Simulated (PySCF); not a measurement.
Here is a job for PySCF.
```python
from pyscf import gto, scf, dft

mol = gto.Mole()
mol.atom = '''
    C     2.408754   -0.260642   -0.232010
    Se    1.019854    0.638840    0.781680
    Se   -1.020044   -0.605067   -0.807866
    C    -2.408093    0.142896    0.323305
    H     3.074048    0.489261   -0.651170
    H     1.945919   -0.844231   -1.024836
    H     2.959978   -0.910199    0.442715
    H    -3.080895    0.730943   -0.294921
    H    -1.945494    0.768615    1.083466
    H    -2.951076   -0.676192    0.787300
'''
mol.basis = '6-31g'
mol.charge = 0
mol.spin = 2
mol.verbose = 3
mol.build()

mf = dft.UKS(mol)
mf.xc = 'pbe0'
mf.kernel()
```

Task: What does this run give for the total energy, Mulliken (on the basis functions themselves) charges in atom order, HOMO energy, dipole moment?

Result: 
```json
{
 "total_energy": "-4881.4588 Eh",
 "Mulliken (on the basis functions themselves) charges in atom order": "C1 -0.79, Se2 0.12, Se3 0.12, C4 -0.79, H5 0.22, H6 0.22, H7 0.22, H8 0.22, H9 0.22, H10 0.22",
 "HOMO energy": "-5.42 eV",
 "dipole_moment": "0.16 D"
}
```

These values belong to the triplet of dimethyl diselenide (`mol.spin = 2`), an excited state: the molecule's ground state is a closed-shell singlet. The HOMO is that of the majority spin.

Task: Roughly what does it cost on one core?

Result: about 18 core-seconds (a rough figure).
